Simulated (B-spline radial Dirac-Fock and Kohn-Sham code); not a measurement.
**How the binding energies of Cm⁸⁸⁺ add up**

System: curium as Cm⁸⁸⁺ in the configuration [He] 2s2 2p4; nuclear rms radius 5.8153 fm (A = 247).

The run's input, task.json:

```json
{"items": [{
  "Z": 96,
  "q": 88,
  "cfg": [[1, 0, 2], [2, 0, 2], [2, 1, 4]],
  "A": 247,
  "rrms": 5.8153,
  "do": ["binding"]
}]}
```

Run with: `python xray_run.py task.json out`

Calculated with a radial finite-basis atomic code, using Dirac-Fock energy differences between relaxed states, corrected for Breit and QED terms. Correlation and solid-state effects are left out. Energies are counted from the vacuum level.

All terms are in eV, carry their sign (relaxation lowers the binding energy) and add up to the binding energy; ⟨r⟩ is the mean radius of the orbital in the initial state.

```
subshell  −ε (Koopmans)  relaxation    Gaunt  retardation      QED  binding energy  ⟨r⟩ (bohr)
       K       139872.9      -22.21  -529.66        35.35  -301.38        139055.0       0.013
      L1        34312.6       -2.39   -64.84         4.59   -54.19         34195.8       0.052
    L2,3        30408.1       -2.73   -78.12        15.42    -8.05         30334.6       0.052
```

For the deepest level, K (1s), the Breit terms make up -0.355 % of the binding energy, QED -0.217 % and orbital relaxation -0.016 %.

Going to the tabulated ground configuration of the next ion removes an electron from L2,3 (2p), computed at 30334.6 eV. NIST lists 28700 ± 300 eV as the ionisation energy of this species (theoretical), -1634.58 eV from the computed value. Where a p, d or f shell is open in either ion the computed value averages over both j values and all terms, while the table refers to the lowest levels; that difference holds spin-orbit splitting (largest in heavy or highly charged ions), term energies where several electrons share open shells, and correlation, and it can reach 10 % or more.
